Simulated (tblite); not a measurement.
Parent: `[CH:1]#[C:2][SiH2:3][C@H:4]1[CH2:5][CH2:6][S:7][SiH2:8]1` with C2–Si3–C4–C5 57°, Si3–C4–C5–C6 173°, C4–C5–C6–S7 -54°, C5–C6–S7–Si8 32°, C6–S7–Si8–C4 -5°, C5H10SSi2.

Computed geometry: GFN2-xTB, gas phase. One conformer each, not checked by frequencies here.

| coordinate of the parent | value |
| --- | --- |
| C1≡C2 | 1.203 Å |
| C2–Si3 | 1.851 Å |
| Si3–C4 | 1.905 Å |
| C4–C5 | 1.529 Å |
| C5–C6 | 1.519 Å |
| C6–S7 | 1.833 Å |
| S7–Si8 | 2.142 Å |
| C4–Si8 | 1.904 Å |
| C1–C2–Si3 | 179.3° |
| C2–Si3–C4 | 107.8° |
| Si3–C4–C5 | 112.5° |
| Si3–C4–Si8 | 115.1° |
| C5–C4–Si8 | 106.1° |
| C4–C5–C6 | 110.1° |
| C5–C6–S7 | 110.1° |
| C6–S7–Si8 | 93.5° |
| C4–Si8–S7 | 97.2° |

How does the shared frame change in `[CH:1]#[C:2][SiH2:3][NH:4][C@@H:5]1[CH2:6][CH2:7][S:8][SiH2:9]1` with C2–Si3–N4–C5 61°, Si3–N4–C5–C6 -85°, N4–C5–C6–C7 -172°, C5–C6–C7–S8 52°, C6–C7–S8–Si9 -30°, C7–S8–Si9–C5 3°, C5H11NSSi2? Atoms pair as C4 = C5, C5 = C6, C6 = C7, S7 = S8, Si8 = Si9 (parent first).

| parent | relative | value in the relative | change |
| --- | --- | --- | --- |
| C4–C5 | C5–C6 | 1.535 Å | +0.006 |
| C5–C6 | C6–C7 | 1.515 Å | -0.004 |
| C6–S7 | C7–S8 | 1.839 Å | +0.006 |
| S7–Si8 | S8–Si9 | 2.139 Å | -0.003 |
| C4–Si8 | C5–Si9 | 1.915 Å | +0.011 |
| C5–C4–Si8 | C6–C5–Si9 | 106.3° | +0.2 |
| C4–C5–C6 | C5–C6–C7 | 109.9° | -0.2 |
| C5–C6–S7 | C6–C7–S8 | 110.4° | +0.3 |
| C6–S7–Si8 | C7–S8–Si9 | 94.2° | +0.7 |
| C4–Si8–S7 | C5–Si9–S8 | 96.6° | -0.6 |

Of the parent's bonds, C4–Si8 changes most (+0.011 Å). Bonds of the relative outside the shared frame: C1≡C2 1.203, C2–Si3 1.860, Si3–N4 1.723, N4–C5 1.443 Å. Point group C1 → C1.

How does the shared frame change in `[CH:1]#[C:2][Si@@H:3]([C:4]#[N:5])[C@H:6]1[CH2:7][CH2:8][S:9][SiH2:10]1` with C2–Si3–C6–C7 63°, Si3–C6–C7–C8 174°, C6–C7–C8–S9 -54°, C7–C8–S9–Si10 32°, C8–S9–Si10–C6 -5°, C6H9NSSi2? Atoms pair as C1 = C1, C2 = C2, Si3 = Si3, C4 = C6, C5 = C7, C6 = C8, S7 = S9, Si8 = Si10 (parent first).

```csv
parent,relative,value in the relative,change
C1≡C2,C1≡C2,1.203 Å,0.000
C2–Si3,C2–Si3,1.850 Å,-0.001
Si3–C4,Si3–C6,1.901 Å,-0.004
C4–C5,C6–C7,1.530 Å,+0.001
C5–C6,C7–C8,1.518 Å,-0.001
C6–S7,C8–S9,1.833 Å,0.000
S7–Si8,S9–Si10,2.142 Å,0.000
C4–Si8,C6–Si10,1.911 Å,+0.007
C1–C2–Si3,C1–C2–Si3,177.5°,-1.8
C2–Si3–C4,C2–Si3–C6,109.1°,+1.3
Si3–C4–C5,Si3–C6–C7,111.6°,-0.9
Si3–C4–Si8,Si3–C6–Si10,116.3°,+1.2
C5–C4–Si8,C7–C6–Si10,106.4°,+0.3
C4–C5–C6,C6–C7–C8,109.8°,-0.3
C5–C6–S7,C7–C8–S9,109.9°,-0.2
C6–S7–Si8,C8–S9–Si10,93.9°,+0.4
C4–Si8–S7,C6–Si10–S9,96.7°,-0.5
```

Of the parent's bonds, C4–Si8 changes most (+0.007 Å). Bonds of the relative outside the shared frame: Si3–C4 1.870, C4≡N5 1.145 Å. Point group C1 → C1.

Run times: 3 timed runs behind this (GFN2-xTB geometry optimisation; inputs of 18 to 20 atoms) needed 2 to 3.9 s of wall time each, on one thread of Arm Neoverse N1. The hosts were shared with other jobs.
